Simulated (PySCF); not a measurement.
**NMR problem set**

No relativistic terms, fast rotation and ring inversion assumed for equivalent nuclei, single conformer, no solvent model. NMR shieldings at PBE0/pcSseg-1/GIAO; coordinates at the GFN2-xTB level; PySCF.

δ = σ(ref) − σ, references computed at the same level: 1H (31.72 ppm), 13C (186.93 ppm) against TMS. Splittings of carbon signals by F and P are missing where no couplings were computed. Where no couplings were computed, multiplicities follow the n + 1 count of equivalent neighbours, and m marks all less simple cases (inequivalent or close neighbours, rings, F or P nearby). Shifts are as computed. Against solution values, carbons near 30 ppm lie about +3 ppm off and those near 130 ppm about +5 ppm. Of 1211 compounds with measured shifts, 218 miss one by over three times the rms of a fit or turn the order of signals round; such compounds aren't used in these exercises.

Problem. C₁₀H₁₄. 1H NMR (300 MHz, computed): δ 7.44 (m, 2H), 7.42 (m, 2H), 2.70 (q, 4H), 1.20 (t, 6H). 13C{1H} NMR (computed): δ 147.2 (C), 135.1 (CH), 132.0 (CH), 31.0 (CH2), 20.6 (CH3). Give a structure.

Solution. 1,2-diethylbenzene (SMILES c1ccc(CC)c(CC)c1). The formula gives 4 degrees of unsaturation (1 ring in the answer). 5 carbon signals for 10 carbons: some carbons are equivalent by symmetry or fast rotation. Carbon types of the structure: 2 × C, 4 × CH, 2 × CH2, 2 × CH3, which accounts for all hydrogens. δC 147.2: substituted aromatic carbon. δC 135.1, 132.0: aromatic CH; the aromatic region. δC 31.0: sp3 CH2 on an aromatic ring; a saturated carbon with 2 carbon neighbours and no heteroatom attached. δH 2.70: hydrogen on an sp3 CH2 on an aromatic ring; benzylic-type position, deshielded by the ring.

The data come from this structure; uniqueness wasn't tested.

Problem. C₈H₁₁F₃. 1H NMR (400 MHz, computed): δ 5.69 (m, 1H), 5.68 (m, 1H), 1.29 (s, 9H). 13C{1H} NMR (computed): δ 169.1 (C), 155.4 (C), 141.4 (C), 123.7 (CH2), 38.0 (C), 31.4 (CH3). Give a structure.

Solution. SMILES C=C(C(F)=C(F)F)C(C)(C)C. Rings plus π bonds: 2 (no ring in the answer). 6 carbon signals for 8 carbons: some carbons are equivalent by symmetry or fast rotation. Carbon types of the structure: 4 × C, 1 × CH2, 3 × CH3, which accounts for all hydrogens. δC 169.1, 155.4, 141.4: fully substituted alkene carbon. δC 123.7: terminal =CH2 carbon; the olefinic region. δC 38.0: allylic quaternary sp3 carbon; a saturated carbon with 4 carbon neighbours and no heteroatom attached. δC 31.4: methyl carbon; saturated and bonded to C and H only.

The data come from this structure; uniqueness wasn't tested.

Problem. C₆H₅NO₃. 1H NMR (400 MHz, computed): δ 8.62 (d, 1H), 8.31 (s, 1H), 8.22 (s, 1H), 8.17 (d, 1H), 7.39 (m, 1H). 13C{1H} NMR (computed): δ 162.9, 159.2, 142.4, 136.5, 132.6, 117.5. Identify the compound.

Solution. SMILES O=COc1ccc[n+]([O-])c1. Rings plus π bonds: 5 (1 ring in the answer). 6 carbon signals for 6 carbons: no two carbons are equivalent. Carbon types of the structure: 1 × C, 5 × CH, which accounts for all hydrogens. δC 162.9: ester carbonyl carbon; lone-pair donation from the attached heteroatom keeps it upfield of a ketone carbonyl. δC 142.4, 136.5: aromatic CH next to a ring nitrogen. δC 132.6, 117.5: aromatic CH. δH 8.62, 7.39: hydrogen on an aromatic CH; aromatic region.

This is the structure that produced the data.

Run times: 3 timed runs behind this (PBE0/pcSseg-1 NMR shielding; inputs of 15 to 24 atoms) needed 72 s to 2.3 min of wall time each, on one thread of Arm Neoverse N1 or Intel Xeon Platinum 8259CL (where recorded). Some hosts were shared with other jobs, which can slow a run.
